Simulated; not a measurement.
The numbers below are computed, except where a source is named.
At, 85 electrons, occupied as [Hg] 6p5. Code: a radial shooting solver on a logarithmic mesh with Libxc functionals. Model: Dirac Kohn-Sham, PBE, spin-unpolarised, spherical densities, point nucleus; open shells are shared between the two j in proportion to 2j + 1; speed of light set to 13703.6 atomic units (100 times the physical value, a model run).

Normalised radial functions P(r) = r R(r) (large component), r in bohr:

```
   r/bohr * 6s1/2, o 6p1/2 (the largest magnitude, 0.793, reaches the edge; | marks zero, & curves that meet)
 0.002343                             o*
 0.003176                             o *
 0.004304                             o *
 0.005833                             o  *
 0.007905                             |o *
  0.01071                             |o *
  0.01452                             | &
  0.01968                             |*o
  0.02688                            *|  o
  0.03644                          *  |   o
  0.04938                        *    |  o
  0.06692                          *  |o
   0.0907                          o  |*
   0.1229                        o    |     *
   0.1666                          o  |    *
   0.2258                           * |  o
   0.3084                    *        |      o
    0.418                         *   |  o
   0.5665                      o      |        *
   0.7678                  o          |            *
    1.041                          o  *
     1.41          *                  |           o
    1.911  *                          |                     o
     2.59       *                     |                      o
    3.539                  *          |              o
    4.796                          *  |      o
      6.5                            *| o
    8.809                             &
```

6s1/2: eigenvalue -15.015 eV, 5 radial nodes at r = 0.0226, 0.0840, 0.208, 0.460, 1.04 bohr, <r> = 2.21 bohr, 90 % of the charge inside 3.20 bohr. 6p1/2: eigenvalue -6.800 eV, 4 radial nodes at r = 0.0718, 0.200, 0.467, 1.12 bohr, <r> = 2.69 bohr, 90 % of the charge inside 4.00 bohr.

Time and hardware: the run behind this needed 0.23 s of wall time on one thread (processor not recorded).
